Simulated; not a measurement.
## Worked example: SiH3(SeH) + C2H5O2Si → SiH2(SeH) + C2H6O2Si

Species: SiH3(SeH), singlet; C2H5O2Si `[H]/[C]=C\[SiH](O)O`, doublet; SiH2(SeH), doublet; C2H6O2Si `C=C[SiH](O)O`, singlet. A radical takes H: the energy is the difference in strength between the Si–H bond broken and the C–H bond made.

Shapes, held fixed at every level: PBE0-D4/def2-TZVP. Flexible molecules stand in one conformer, not always the lowest. Programs: an electronic-structure code. Electronic energies: no zero-point or thermal term.

At B2PLYP/def2-TZVPP; 1 Eh = 2625.50 kJ/mol:

```
  species   energy (Eh)
SiH3(SeH)  -2692.970200
 C2H5O2Si   -518.992683
SiH2(SeH)  -2692.325009
 C2H6O2Si   -519.671633
```

Question: Work out ΔE of the reaction at this level.

Answer: 
1. Products less reactants: (-2692.325009) + (-519.671633) − [(-2692.970200) + (-518.992683)] = -0.033759 Eh = -88.6 kJ/mol.

Other levels give -97.1 (PBE-D4/def2-TZVPP) to -57.3 kJ/mol (HF/def2-TZVPP). No measured value is set beside it here. Spin contamination: C2H5O2Si (⟨S²⟩ up to 0.92). Open shells run unrestricted. Relativity is left out for Se. Outer-core shells of Se are correlated, in sets that cover them unevenly.

Run times: 31 timed runs behind this (inputs of 5 to 11 atoms) took 1.1 s to 2.3 min of wall time each (median 4.4 s), on 2 to 4 threads of AMD EPYC 7R13 or Arm Neoverse V2 (where recorded), plus one NVIDIA H100 GPU for one of the runs. Some hosts and some GPUs were shared, so the times are rough. The program was a development build.
